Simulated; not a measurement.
The same silylene extrusion along the group B, Al, Ga.

Isolated molecules relaxed with PBE0-D4/def2-TZVP; ΔE leaves out vibrations. CCSD(T)/CBS adds triple-zeta CCSD(T) − MP2 to the extrapolated MP2 energy (def2 sets, frozen cores). This one scheme is used for every species. Functionals use def2-TZVPP. For Ga outer-core shells are correlated without core-valence functions, which leaves a few kJ/mol of doubt a bond. Scalar relativity is left out up to krypton. One conformer a species, not always the lowest. Close contacts that the SMILES don't draw, and that count in the energies: S···Ga 2.84 Å in `[CH3][GaH][SiH2]S`.

```json
{"reaction": "`CB[SiH2]S` → `BC` + `[SiH]S`", "CCSD(T)/CBS(def2) (kJ/mol)": "?"}
{"reaction": "`[CH3][AlH][SiH2]S` → `[CH3][AlH2]` + `[SiH]S`", "CCSD(T)/CBS(def2) (kJ/mol)": "169"}
{"reaction": "`[CH3][GaH][SiH2]S` → `[CH3][GaH2]` + `[SiH]S`", "CCSD(T)/CBS(def2) (kJ/mol)": "180"}
```

**Question.** Fill in the missing values. (Estimate.)

**Answer.** The calculation gave: `CB[SiH2]S` → `BC` + `[SiH]S`: +148.4 kJ/mol.

Largest T1 diagnostic: 0.016, for `[SiH]S`.

Wall-clock times of runs on species here (4 to 11 atoms): PBE0-D4/def2-TZVPP single point (7 runs), 1.2 to 3.6 s each on 2 to 4 threads; PBE0-D4/def2-TZVP vibrational analysis (5 runs), 30 s to 2.7 min each on 2 threads. They ran on Arm Neoverse V1 or Arm Neoverse V2 (where recorded). Some hosts were shared, so the times are rough. The program was a development build.
